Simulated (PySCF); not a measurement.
PySCF was given this input:
```python
from pyscf import gto, scf, dft, solvent

mol = gto.M(
    atom='''
Se    0.311673    0.331010    0.762266
C     1.152561    1.613984   -0.474346
H     1.935790    1.102716   -1.026639
H     1.573989    2.412142    0.128291
H     0.402871    2.013160   -1.152691
S    -0.216947   -1.243090   -0.625827
C    -1.889370   -0.756008   -1.184656
H    -2.547007   -0.657971   -0.327242
H    -2.232102   -1.556935   -1.830305
H    -1.838408    0.174130   -1.741199
''',
    basis='6-31g',
    charge=0,
    spin=0,
    verbose=4,
)

mf = dft.RKS(mol)
mf.xc = 'b3lyp'
mf = mf.PCM()
mf.with_solvent.method = 'IEF-PCM'
mf.with_solvent.eps = 35.688
mf.kernel()
mf.analyze()
```

Problem. What nuclear repulsion energy does PySCF with B3LYP/6-31G, IEF-PCM(acetonitrile) give?

Solution. 350.3861 Eh

Problem. Give the HOMO-LUMO gap at the level B3LYP/6-31G, IEF-PCM(acetonitrile).

Solution. 5.42 eV

Problem. What HOMO energy does B3LYP/6-31G, IEF-PCM(acetonitrile) give?

Solution. -6.34 eV

Problem. Give the number of basis functions at the level B3LYP/6-31G, IEF-PCM(acetonitrile).

Solution. 70

Problem. Predict the dipole moment from B3LYP/6-31G, IEF-PCM(acetonitrile).

Solution. 3.11 D

Problem. Roughly what does it cost on one core?

Solution. roughly 29 core-seconds.
